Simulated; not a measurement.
The numbers below are computed, except where a source is named.
All-electron atom: Sb4+ in [Kr] 4d10 4f1 (not the ground configuration). Code: a radial shooting solver on a logarithmic mesh with Libxc functionals. Model: scalar-relativistic Kohn-Sham, OLYP, spin-polarised, spherical densities, finite nucleus; open shells are filled with parallel spins first (spin-orbit coupling, left out, can overturn this in heavy ions); Fermi nuclear charge, rms radius 4.6802 fm.

Radial electron density D(r) = 4 pi r^2 rho(r):

| r (bohr) | D(r) (e/bohr) | spin D(r) |
|---|---|---|
| 0.004858 | 21.37 | -0.0000484 |
| 0.006479 | 30.92 | -0.0000706 |
| 0.008642 | 42.36 | -0.0000991 |
| 0.01162 | 54.36 | -0.000136 |
| 0.0155 | 63.18 | -0.000185 |
| 0.02067 | 65.91 | -0.000270 |
| 0.02779 | 61.93 | -0.000456 |
| 0.03706 | 57.26 | -0.000820 |
| 0.04943 | 61.28 | -0.00140 |
| 0.06646 | 75.90 | -0.00208 |
| 0.08864 | 84.77 | -0.00265 |
| 0.1182 | 74.10 | -0.00374 |
| 0.159 | 59.62 | -0.00651 |
| 0.212 | 65.29 | -0.00742 |
| 0.2828 | 68.24 | 0.00293 |
| 0.3802 | 42.80 | 0.0258 |
| 0.5071 | 22.35 | 0.0482 |
| 0.6763 | 24.34 | 0.0821 |
| 0.902 | 22.68 | 0.153 |
| 1.213 | 11.29 | 0.250 |
| 1.617 | 3.344 | 0.318 |
| 2.157 | 0.8052 | 0.334 |
| 2.9 | 0.3270 | 0.294 |
| 3.869 | 0.1545 | 0.154 |
| 5.16 | 0.03996 | 0.0400 |
| 6.937 | 0.003620 | 0.00362 |

D(r) has 4 maxima, at r = 0.0199, 0.0879, 0.257, 0.756 bohr, and minima at 0.0389, 0.168, 0.549 bohr, inside which lie 1.99, 11.18, 28.99 electrons.

Timing: the run behind this needed 0.19 s on one thread (processor not recorded).
